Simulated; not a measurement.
One geometry of cis-Cr(phosphinine)2(CO)4 (C14H10CrO4P2), several levels of theory.

```yaml
crystal:
  periodic: [false, false, false]
  atoms:
    - {symbol: C, position_ang: [-1.932865, -1.324896, 2.417857]}
    - {symbol: C, position_ang: [-1.386435, -1.866487, 3.586997]}
    - {symbol: C, position_ang: [-0.015532, -1.842253, 3.897866]}
    - {symbol: C, position_ang: [0.943316, -1.263167, 3.049282]}
    - {symbol: C, position_ang: [0.639668, -0.660149, 1.822742]}
    - {symbol: C, position_ang: [-2.379784, 1.145193, -2.338956]}
    - {symbol: C, position_ang: [1.475981, -0.454288, -2.267183]}
    - {symbol: C, position_ang: [2.797190, -0.161806, -2.624165]}
    - {symbol: C, position_ang: [3.425847, 1.070207, -2.370010]}
    - {symbol: C, position_ang: [2.773000, 2.135250, -1.723644]}
    - {symbol: C, position_ang: [1.449404, 2.083336, -1.271910]}
    - {symbol: C, position_ang: [-3.455267, 0.126144, -0.170492]}
    - {symbol: C, position_ang: [-1.652267, 2.092549, 0.018624]}
    - {symbol: C, position_ang: [-1.706016, -1.302948, -1.584653]}
    - {symbol: Cr, position_ang: [-1.725443, 0.390570, -0.772390]}
    - {symbol: O, position_ang: [-2.806190, 1.616333, -3.314179]}
    - {symbol: O, position_ang: [-4.543800, -0.047350, 0.211191]}
    - {symbol: O, position_ang: [-1.595069, 3.154379, 0.492637]}
    - {symbol: O, position_ang: [-1.683302, -2.347094, -2.099189]}
    - {symbol: P, position_ang: [-0.976662, -0.549150, 1.190057]}
    - {symbol: P, position_ang: [0.431441, 0.683598, -1.463398]}
    - {symbol: H, position_ang: [-3.019823, -1.379977, 2.249199]}
    - {symbol: H, position_ang: [-2.075211, -2.339128, 4.307156]}
    - {symbol: H, position_ang: [0.319798, -2.293848, 4.843571]}
    - {symbol: H, position_ang: [1.999536, -1.283805, 3.366600]}
    - {symbol: H, position_ang: [1.450161, -0.228433, 1.213833]}
    - {symbol: H, position_ang: [1.054967, -1.444196, -2.504475]}
    - {symbol: H, position_ang: [3.378643, -0.947266, -3.136268]}
    - {symbol: H, position_ang: [4.469699, 1.206403, -2.689954]}
    - {symbol: H, position_ang: [3.336207, 3.069946, -1.561957]}
    - {symbol: H, position_ang: [1.008818, 2.962325, -0.774800]}
basis:
  gaussian: {orbitals: def2-TZVP, fitting: {mean_field: def2-universal-jkfit}, initial_orbitals: start.molden}
hamiltonian: {xc: pbe, dispersion: d4}
scf: {omitted_lower_state_checks: [starts]}
output: {forces: true, orbitals: {seedname: orbitals}}
```

The file start.molden holds the orbitals of an earlier run on this structure, at another level or in another basis.

```sh
$ dft run in.yaml --threads 2 --pin off --events-out ev --progress --plain --max-ram 22528MiB --backend cuda --devices 0, --max-vram 18GiB
```

Shortened log:

```
Functional definition: PBE
  name "PBE"
  cite "Perdew, Burke & Ernzerhof, Phys. Rev. Lett. 77, 3865 (1996) doi:10.1103/PhysRevLett.77.3865"
  parent pbe
  parameter kappa = 0.804
  parameter beta = 0.06672455060314922
  exchange = pbe_x(kappa = kappa, mu = beta*pi^2/3)
  correlation = pbe_c(beta = beta)
these checks for a lower state are left out or cut short: starts
2058 factors; integrals over basis functions are off by at most 8.7e-1 eV
mean field evaluation 1: about -69839.1421 eV, gradient 2.1e1 eV
mean field evaluation 2: about -69839.7028 eV, gradient 6.6e-1 eV
mean field evaluation 4: about -69839.6984 eV, gradient 2.1e-1 eV
mean field evaluation 8: about -69839.6984 eV, gradient 2.1e-5 eV
mean field -69839.69842770 eV, -2566.5615781700 hartree, gradient 2.1e-5 eV, S^2 0.000000; 0 other end points of the search recorded, 0 dependent functions left out
the calculation of the forces begins
reference -69839.69850501 eV, -2566.5615810111 hartree; 90, 90 occupied and 647, 647 virtual orbitals, 2058 factors
Total energy: -69841.24315488 eV, -2566.6183458470 hartree
Atom 0 at    -1.932865    -1.324896     2.417857 Å, force     0.007636    -0.004816     0.015259 eV/Å
Atom 1 at    -1.386435    -1.866487     3.586997 Å, force     0.022132     0.009859    -0.011514 eV/Å
Atom 2 at    -0.015532    -1.842253     3.897866 Å, force    -0.018236     0.023682    -0.051164 eV/Å
Atom 3 at     0.943316    -1.263167     3.049282 Å, force    -0.026709    -0.003055     0.002159 eV/Å
Atom 4 at     0.639668    -0.660149     1.822742 Å, force     0.004169    -0.005248     0.014758 eV/Å
Atom 5 at    -2.379784     1.145193    -2.338956 Å, force    -0.207492     0.226566    -0.477601 eV/Å
Atom 6 at     1.475981    -0.454288    -2.267183 Å, force    -0.003638     0.021712    -0.002187 eV/Å
Atom 7 at     2.797190    -0.161806    -2.624165 Å, force    -0.003947     0.030011     0.010067 eV/Å
Atom 8 at     3.425847     1.070207    -2.370010 Å, force    -0.060307    -0.004817     0.029047 eV/Å
Atom 9 at     2.773000     2.135250    -1.723644 Å, force     0.003477    -0.033259    -0.017304 eV/Å
Atom 10 at     1.449404     2.083336    -1.271910 Å, force    -0.007022    -0.015888    -0.013893 eV/Å
Atom 11 at    -3.455267     0.126144    -0.170492 Å, force    -0.551786    -0.091130     0.197379 eV/Å
Atom 12 at    -1.652267     2.092549     0.018624 Å, force     0.032422     0.558058     0.249056 eV/Å
Atom 13 at    -1.706016    -1.302948    -1.584653 Å, force     0.023534    -0.549751    -0.268777 eV/Å
Atom 14 at    -1.725443     0.390570    -0.772390 Å, force     0.139765    -0.031841     0.060782 eV/Å
Atom 15 at    -2.806190     1.616333    -3.314179 Å, force     0.162168    -0.181484     0.378763 eV/Å
Atom 16 at    -4.543800    -0.047350     0.211191 Å, force     0.428687     0.078442    -0.163465 eV/Å
Atom 17 at    -1.595069     3.154379     0.492637 Å, force    -0.036571    -0.450462    -0.197333 eV/Å
Atom 18 at    -1.683302    -2.347094    -2.099189 Å, force    -0.026650     0.444059     0.218994 eV/Å
Atom 19 at    -0.976662    -0.549150     1.190057 Å, force     0.129881    -0.170068     0.362445 eV/Å
Atom 20 at     0.431441     0.683598    -1.463398 Å, force     0.436019     0.053063    -0.132114 eV/Å
Atom 21 at    -3.019823    -1.379977     2.249199 Å, force     0.315748     0.008653     0.056512 eV/Å
Atom 22 at    -2.075211    -2.339128     4.307156 Å, force     0.194515     0.129220    -0.196296 eV/Å
Atom 23 at     0.319798    -2.293848     4.843571 Å, force    -0.096059     0.128984    -0.270565 eV/Å
Atom 24 at     1.999536    -1.283805     3.366600 Å, force    -0.293824     0.003861    -0.084475 eV/Å
Atom 25 at     1.450161    -0.228433     1.213833 Å, force    -0.232243    -0.130313     0.183188 eV/Å
Atom 26 at     1.054967    -1.444196    -2.504475 Å, force     0.132490     0.289778     0.069956 eV/Å
Atom 27 at     3.378643    -0.947266    -3.136268 Å, force    -0.160520     0.228958     0.145466 eV/Å
Atom 28 at     4.469699     1.206403    -2.689954 Å, force    -0.298411    -0.036991     0.090747 eV/Å
Atom 29 at     3.336207     3.069946    -1.561957 Å, force    -0.151782    -0.266787    -0.048451 eV/Å
Atom 30 at     1.008818     2.962325    -0.774800 Å, force     0.142552    -0.258997    -0.149439 eV/Å
Dipole moment:     1.081806    -0.251355     0.491522 e Å
Checks for a lower state left out: starts
```

Run time 4.7 s (2 threads of AMD EPYC 7R13 on a shared host and a share (18 GiB) of an NVIDIA H100 80GB HBM3), peak host memory 1.1 GiB.

The first input with `gaussian: {orbitals: def2-SVP, initial_orbitals: start.molden}`, `hamiltonian: {xc: pbe}`, `correlation: {method: rpa}` and without the key `output` (abridged; 5.5 s):

```
Functional definition: PBE
mean field -69803.89007931 eV, -2565.2456456386 hartree, gradient 5.3e-6 eV, S^2 0.000000
33 core orbitals not correlated: weight in the atoms' cores, before any rotation towards them, 1.000 or more for the frozen orbitals, at most 0.000 for the correlated occupied ones
Total energy: -69764.15309305 eV, -2563.7853383281 hartree
Checks for a lower state left out: starts
```

As the first input, with `gaussian: {orbitals: def2-SVP, initial_orbitals: start.molden}`, `hamiltonian: {xc: pbe0, dispersion: d4}`, `output: {orbitals: {seedname: orbitals}}` (abridged; 3.7 s):

```
Functional definition: PBE0
mean field -69804.47251694 eV, -2565.2670498267 hartree, gradient 7.1e-5 eV, S^2 0.000000
Total energy: -69805.82537143 eV, -2565.3167663124 hartree
Checks for a lower state left out: starts
```

As the first input, with `hamiltonian: {xc: {name: r2SCAN0}, dispersion: d4}`, `output: {orbitals: {seedname: orbitals}}` (abridged; 6 s):

```
Functional definition: r2SCAN0
mean field -69860.00389771 eV, -2567.3077904293 hartree, gradient 1.3e-5 eV, S^2 0.000000
Total energy: -69860.52778987 eV, -2567.3270431111 hartree
Checks for a lower state left out: starts
```

Geometry: PBE-D4/def2-SVP.

Correlated methods freeze 33 core orbitals; core or outer-core shells of Cr are correlated, in sets that lack core-valence functions. Single mean-field runs in def2-TZVP are fitted with def2-universal-jkfit. The restricted singlet is unstable towards broken spin symmetry in Hartree–Fock (as tested in another run); at PBE-D4/def2-TZVP, RPA@PBE/def2-SVP, PBE0-D4/def2-SVP, r2SCAN0-D4/def2-TZVP this wasn't settled.
